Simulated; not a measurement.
Reactions of `C=CO[Si](F)(F)F`.

Program: an electronic-structure code. Geometries: PBE0-D4/def2-TZVP. ΔE: electronic, gas phase. CCSD(T)/CBS adds triple-zeta CCSD(T) − MP2 to the extrapolated MP2 energy (def2 sets, frozen cores). This one scheme is used for every species, atoms too. Open shells (•) are unrestricted, without spin–orbit coupling. Spin–orbit coupling would lower the free atoms: a little for C, F, O, Si. For Ga, Se outer-core shells are correlated without core-valence functions, so the limit isn't a true one: a few kJ/mol of doubt a bond, and 10 to 20 or more in all where bonds break to atoms. Scalar relativity is left out up to krypton. Each species was taken in one conformer, which may not be the lowest.

**Question.** Order these by ΔE at CCSD(T)/CBS, lowest first. (An estimate is asked.)
A. `C=CO[Si](F)(F)F` + `BBCl` → `F[Si](F)(F)BCl` + `BOC=C`
B. `C=CO[Si](F)(F)F` → 2 C• + 3 F• + 3 H• + O• + Si•
C. `C=CO[Si](F)(F)F` + `[Cl][GaH2]` → `C=[CH][GaH][Cl]` + `O[Si](F)(F)F`
D. `C=CO[Si](F)(F)F` + `C#CC` → `F[SiH](F)F` + `C#CCOC=C`
E. `C=CO[Si](F)(F)F` + `CS[Si](F)(F)F` → `F[Si](F)(F)S[Si](F)(F)F` + `C=COC`
F. `C=CO[Si](F)(F)F` + `F[SiH2][SeH]` → `F[Si](F)(F)[SeH]` + `C=CO[SiH2]F`
G. `C=CO[Si](F)(F)F` + `BNC` → `BN(C)C=C` + `O[Si](F)(F)F`

**Answer.** C (-19.1 kcal/mol), G (-10.8 kcal/mol), A (-5.1 kcal/mol), F (+2.8 kcal/mol), E (+19.2 kcal/mol), D (+45.3 kcal/mol), B (+1089.5 kcal/mol).

Largest T1 diagnostic: 0.014, for `BOC=C`.

Wall times of runs on species here: PBE0-D4/def2-TZVP vibrational analysis (16 runs), 6 s to 4.6 min each. They ran on 2 to 4 threads of various Arm Neoverse and Intel Xeon processors (where recorded), plus one NVIDIA H100 GPU for one of the runs. Some shared hosts and GPUs; development build.
